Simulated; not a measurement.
Geometry (Å), basis def2-TZVPD:
```xyz
1

Hf     0.00000     0.00000     0.00000
```

Output of a run of the program:

```
Functional definition: PBE-QIDH
integrals: 0.01 GiB planned
240 factors; integrals over basis functions are off by at most 1.9e-4 eV
mean field: 0.11 GiB planned
mean field evaluation 1: about -1296.6053 eV, gradient 4.5e0 eV
mean field evaluation 2: about -1296.6054 eV, gradient 4.5e0 eV
mean field evaluation 4: about -1296.9163 eV, gradient 4.7e-1 eV
mean field evaluation 8: about -1296.9265 eV, gradient 2.0e-1 eV
mean field evaluation 16: about -1296.9410 eV, gradient 5.0e-2 eV
mean field evaluation 32: about -1296.9419 eV, gradient 1.6e-6 eV
mean field evaluation 64: about -1296.9086 eV, gradient 3.7e-1 eV
mean field evaluation 96: about -1295.0661 eV, gradient 5.0e-1 eV
mean field evaluation 128: about -1296.4630 eV, gradient 2.0e-1 eV
mean field evaluation 160: about -1296.7295 eV, gradient 3.3e0 eV
mean field evaluation 192: about -1296.9036 eV, gradient 4.9e-1 eV
mean field -1296.94187271 eV, -47.6617347234 hartree, gradient 1.3e-6 eV, S^2 2.007265; 9 other end points of the search recorded, 0 dependent functions left out
4 core orbitals not correlated
reference -1296.94188012 eV, -47.6617349957 hartree; 3, 1 occupied and 36, 38 virtual orbitals, 240 factors
second order -1.37536760 eV of doubles, -0.00000000 eV of singles
Total energy: -1297.40033599 eV, -47.6785829380 hartree
```

### Question
Write an input that produces this run.

### Answer
Several could match; the one computed here: 
Input:
```yaml
crystal:
  periodic: [false, false, false]
  atoms:
    - {symbol: Hf, position_ang: [0.00000000, 0.00000000, 0.00000000]}
basis:
  gaussian:
    orbitals: def2-TZVPD
hamiltonian:
  xc: {name: PBE-QIDH}
magnetization: {spin_polarized: true, initial_magnetization: 2}
correlation: {electrons: outside_noble_gas}
scf: {lower_state_search: full}
```
